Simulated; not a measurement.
Reaction (formal exchange of groups at a B–F bond): `CB(F)[SiH2]F` + CH₄ → `CB(C)[SiH2]F` + H–F

Program: an electronic-structure code. Geometries: PBE0-D4/def2-TZVP. ΔE: electronic, gas phase. CCSD(T)/CBS adds triple-zeta CCSD(T) − MP2 to the extrapolated MP2 energy (def2 sets, frozen cores). This one scheme is used for every species. DFT in def2-TZVPP. B3LYP here is the variant with VWN-RPA as its local correlation; programs differ in this. One conformer a species, not always the lowest.

`CB(F)[SiH2]F`:

Cartesian coordinates in Å:
```
C 0.922 0.309 1.258
B 0.682 0.029 -0.251
F 1.715 0.010 -1.091
Si -1.151 -0.312 -1.085
F -2.278 -0.254 0.063
H 1.977 0.412 1.522
H 0.393 1.226 1.545
H 0.468 -0.478 1.870
H -1.499 0.712 -2.108
H -1.230 -1.655 -1.723
```

CH₄:

```xyz
5

C     0.000    0.000    0.000
H    -0.270    0.853    0.621
H     0.552   -0.724    0.598
H     0.622    0.337   -0.829
H    -0.904   -0.466   -0.391
```

`CB(C)[SiH2]F`:

Z-matrix (Å, degrees):
```
C
B 1 1.558
H 1 1.092 2 114.9
H 1 1.103 2 104.8 3 114.8
H 1 1.093 2 114.5 3 -129.0
C 2 1.561 1 121.1 3 148.1
Si 2 2.021 1 120.9 3 -32.4
H 6 1.092 2 116.3 1 156.0
H 6 1.094 2 113.6 1 27.5
H 6 1.103 2 104.7 1 -87.4
F 7 1.612 2 112.5 1 7.0
H 7 1.492 2 111.8 1 127.3
H 7 1.492 2 111.1 1 -112.9
```

H–F:

Cartesian coordinates in Å:
```
F -0.310 -0.337 -0.042
H 0.310 0.337 0.042
```

Problem. Is it downhill or uphill in electronic energy at CCSD(T)/CBS, and by how much? (Estimate.)

Solution. The calculation gave: Uphill: ΔE = +32.6 kcal/mol.

Problem. What do these levels give: PBE-D4, r2SCAN-D4, PBE0-D4, B3LYP-D4, PBE, SCS-MP2/def2-QZVPP? (Estimate.)

Solution. The calculation gave: PBE-D4 33.0, r2SCAN-D4 34.8, PBE0-D4 32.6, B3LYP-D4 35.2, PBE 34.1, SCS-MP2/def2-QZVPP 33.8 kcal/mol.

Largest T1 diagnostic among the species: 0.013.

In def2-TZVPP, CCSD(T) changes the Hartree–Fock value by −5.0 kcal/mol (the triples alone add −0.4 kcal/mol) and MP2 changes it by −5.8 kcal/mol. The D4 term adds −1.8 kcal/mol with B3LYP and −1.0 kcal/mol with PBE0; it sums over pairs of atoms, weighted by their polarisabilities, and B3LYP, whose exchange is more repulsive, gets the larger term.

Wall times of runs on species here (2 to 13 atoms): PBE-D4/def2-TZVPP single point (4 runs), 0.2 to 2.3 s each on 2 to 4 threads; r2SCAN-D4/def2-TZVPP single point (4 runs), 0.5 to 3.2 s each on 2 to 4 threads; B3LYP-D4/def2-TZVPP single point (4 runs), 0.25 to 3.7 s each on 2 to 4 threads; CCSD(T)/def2-QZVPP single point (2 runs), 0.75 to 4.8 s each on 2 threads; PBE0-D4/def2-TZVP relaxation (4 runs), 0.76 to 74 s each on 2 to 4 threads; CCSD(T)/def2-TZVPP single point (4 runs), 0.25 s to 2 min each on 2 to 4 threads. The processor was Intel Xeon Platinum 8488C (where recorded). Some hosts were shared, and the program was a development build.
